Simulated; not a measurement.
Species: Sg+. Configuration: [Rn] 5f14 6d3 7s2.

Method: scalar-relativistic Kohn-Sham, BLYP, spin-polarised, spherical densities, finite nucleus; open shells are filled with parallel spins first (spin-orbit coupling, left out, can overturn this in heavy ions); Fermi nuclear charge, rms radius 5.97 fm (estimated from 0.836 A^(1/3) + 0.57 fm); computed with a radial shooting solver on a logarithmic mesh with Libxc functionals.

Energy parts (Ry):
| part | energy |
|---|---|
| total | -80911.3425 |
| kinetic | 102505.2570 |
| electron-nucleus | -211463.8411 |
| Hartree | 29277.9956 |
| exchange-correlation | -1230.7540 |

Orbitals (lengths in bohr, moments of r in powers of bohr; r(max) is where P^2 peaks):
[
 {"orbital": "1s down", "occ.": "1", "eigenvalue (Ry)": "-12180.31", "<1/r>": "163.2", "r(max)": "0.006076"},
 {"orbital": "1s up", "occ.": "1", "eigenvalue (Ry)": "-12180.31", "<1/r>": "163.2", "r(max)": "0.006076"},
 {"orbital": "2s up", "occ.": "1", "eigenvalue (Ry)": "-2414.900", "<1/r>": "38.56", "r(max)": "0.03813"},
 {"orbital": "2s down", "occ.": "1", "eigenvalue (Ry)": "-2414.895", "<1/r>": "38.56", "r(max)": "0.03813"},
 {"orbital": "2p up", "occ.": "3", "eigenvalue (Ry)": "-1882.601", "<1/r>": "29.09", "r(max)": "0.03432"},
 {"orbital": "2p down", "occ.": "3", "eigenvalue (Ry)": "-1882.596", "<1/r>": "29.09", "r(max)": "0.03432"},
 {"orbital": "3s up", "occ.": "1", "eigenvalue (Ry)": "-637.0573", "<1/r>": "13.93", "r(max)": "0.1094"},
 {"orbital": "3s down", "occ.": "1", "eigenvalue (Ry)": "-637.0560", "<1/r>": "13.93", "r(max)": "0.1094"},
 {"orbital": "3p up", "occ.": "3", "eigenvalue (Ry)": "-493.7227", "<1/r>": "11.35", "r(max)": "0.1161"},
 {"orbital": "3p down", "occ.": "3", "eigenvalue (Ry)": "-493.7212", "<1/r>": "11.35", "r(max)": "0.1161"},
 {"orbital": "3d up", "occ.": "5", "eigenvalue (Ry)": "-396.0985", "<1/r>": "10.31", "r(max)": "0.09576"},
 {"orbital": "3d down", "occ.": "5", "eigenvalue (Ry)": "-396.0954", "<1/r>": "10.31", "r(max)": "0.09576"},
 {"orbital": "4s up", "occ.": "1", "eigenvalue (Ry)": "-176.1770", "<1/r>": "6.108", "r(max)": "0.2424"},
 {"orbital": "4s down", "occ.": "1", "eigenvalue (Ry)": "-176.1732", "<1/r>": "6.108", "r(max)": "0.2424"},
 {"orbital": "4p up", "occ.": "3", "eigenvalue (Ry)": "-129.6694", "<1/r>": "5.115", "r(max)": "0.2667"},
 {"orbital": "4p down", "occ.": "3", "eigenvalue (Ry)": "-129.6660", "<1/r>": "5.115", "r(max)": "0.2667"},
 {"orbital": "4d up", "occ.": "5", "eigenvalue (Ry)": "-92.47095", "<1/r>": "4.596", "r(max)": "0.2692"},
 {"orbital": "4d down", "occ.": "5", "eigenvalue (Ry)": "-92.46690", "<1/r>": "4.596", "r(max)": "0.2692"},
 {"orbital": "4f up", "occ.": "7", "eigenvalue (Ry)": "-56.34957", "<1/r>": "4.250", "r(max)": "0.2282"},
 {"orbital": "4f down", "occ.": "7", "eigenvalue (Ry)": "-56.34578", "<1/r>": "4.250", "r(max)": "0.2282"},
 {"orbital": "5s up", "occ.": "1", "eigenvalue (Ry)": "-43.20046", "<1/r>": "2.866", "r(max)": "0.4874"},
 {"orbital": "5s down", "occ.": "1", "eigenvalue (Ry)": "-43.19118", "<1/r>": "2.866", "r(max)": "0.4874"},
 {"orbital": "5p up", "occ.": "3", "eigenvalue (Ry)": "-27.99298", "<1/r>": "2.390", "r(max)": "0.5515"},
 {"orbital": "5p down", "occ.": "3", "eigenvalue (Ry)": "-27.98502", "<1/r>": "2.390", "r(max)": "0.5516"},
 {"orbital": "5d up", "occ.": "5", "eigenvalue (Ry)": "-14.85189", "<1/r>": "2.023", "r(max)": "0.6103"},
 {"orbital": "5d down", "occ.": "5", "eigenvalue (Ry)": "-14.84407", "<1/r>": "2.023", "r(max)": "0.6103"},
 {"orbital": "6s up", "occ.": "1", "eigenvalue (Ry)": "-7.32850", "<1/r>": "1.242", "r(max)": "0.9984"},
 {"orbital": "6s down", "occ.": "1", "eigenvalue (Ry)": "-7.28356", "<1/r>": "1.248", "r(max)": "0.9967"},
 {"orbital": "6p up", "occ.": "3", "eigenvalue (Ry)": "-3.64831", "<1/r>": "0.9486", "r(max)": "1.219"},
 {"orbital": "6p down", "occ.": "3", "eigenvalue (Ry)": "-3.56228", "<1/r>": "0.9556", "r(max)": "1.214"},
 {"orbital": "5f up", "occ.": "7", "eigenvalue (Ry)": "-2.84024", "<1/r>": "1.519", "r(max)": "0.7035"},
 {"orbital": "5f down", "occ.": "7", "eigenvalue (Ry)": "-2.81722", "<1/r>": "1.525", "r(max)": "0.7031"},
 {"orbital": "7s up", "occ.": "1", "eigenvalue (Ry)": "-1.07050", "<1/r>": "0.4553", "r(max)": "2.429"},
 {"orbital": "7s down", "occ.": "1", "eigenvalue (Ry)": "-0.98384", "<1/r>": "0.4422", "r(max)": "2.463"},
 {"orbital": "6d up", "occ.": "3", "eigenvalue (Ry)": "-0.90437", "<1/r>": "0.5952", "r(max)": "1.708"},
 {"orbital": "6d down", "occ.": "0", "eigenvalue (Ry)": "-0.79593", "<1/r>": "0.5868", "r(max)": "1.703"},
 {"orbital": "7p up", "occ.": "0", "eigenvalue (Ry)": "-0.51594", "<1/r>": "0.3139", "r(max)": "3.406"},
 {"orbital": "7p down", "occ.": "0", "eigenvalue (Ry)": "-0.47734", "<1/r>": "0.2986", "r(max)": "3.537"}
]

The highest occupied level is 6d up at -12.305 eV. The spin density at the nucleus is -2.29 e/bohr^3 (1s -0.11, 2s -3.88, 3s 1.48, 4s 2.35, 5s 0.57, 6s -71.64, 7s 68.94).

Run time: the calculation behind this took 0.35 s (wall time) on one thread (processor not recorded).
